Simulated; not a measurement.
Values are calculated unless marked as measured or tabulated.
All-electron atom: Bk43+ in [Kr] 4d10 4f7 5s1 (not the ground configuration). Code: a radial shooting solver on a logarithmic mesh with Libxc functionals. Model: non-relativistic Kohn-Sham, SCAN, spin-polarised, spherical densities, point nucleus; open shells are filled with parallel spins first (spin-orbit coupling, left out, can overturn this in heavy ions); meta-GGA in the generalised Kohn-Sham scheme; relativity is left out, which matters for an element this heavy.

Normalised radial functions P(r) = r R(r), r in bohr:

| r | 4p down | 4d down |
|---|---|---|
| 0.0008699 | 0.0036 | 0.0000 |
| 0.001124 | 0.0059 | 0.0000 |
| 0.001452 | 0.0097 | 0.0001 |
| 0.001875 | 0.0159 | 0.0002 |
| 0.002442 | 0.0263 | 0.0004 |
| 0.003154 | 0.0423 | 0.0009 |
| 0.004074 | 0.0675 | 0.0020 |
| 0.005305 | 0.1077 | 0.0042 |
| 0.006853 | 0.1663 | 0.0086 |
| 0.008852 | 0.2509 | 0.0173 |
| 0.01143 | 0.3669 | 0.0344 |
| 0.01489 | 0.5196 | 0.0679 |
| 0.01923 | 0.6867 | 0.1276 |
| 0.02484 | 0.8358 | 0.2300 |
| 0.03235 | 0.8974 | 0.4002 |
| 0.04179 | 0.7688 | 0.6381 |
| 0.05398 | 0.3690 | 0.9281 |
| 0.06973 | -0.2877 | 1.1896 |
| 0.0908 | -0.9977 | 1.2559 |
| 0.1173 | -1.2764 | 0.9166 |
| 0.1515 | -0.7528 | 0.0896 |
| 0.1973 | 0.5343 | -1.0508 |
| 0.2548 | 1.7448 | -1.8905 |
| 0.3292 | 2.0832 | -1.9885 |
| 0.4252 | 1.4820 | -1.3887 |
| 0.5537 | 0.6220 | -0.6097 |
| 0.7153 | 0.1506 | -0.1623 |
| 0.9239 | 0.0181 | -0.0226 |
| 1.203 | 0.0008 | -0.0012 |
| 1.554 | 0.0000 | 0.0000 |

4p down: eigenvalue -2725.8 eV, 2 radial nodes at r = 0.0629, 0.179 bohr, <r> = 0.323 bohr, 90 % of the charge inside 0.460 bohr. 4d down: eigenvalue -2463.7 eV, 1 radial node at r = 0.155 bohr, <r> = 0.313 bohr, 90 % of the charge inside 0.456 bohr.

Empty levels of this run are not shown, since the potential may be unsettled where no density lies.

The run behind this took 1.2 s (wall time) on one thread (processor not recorded).
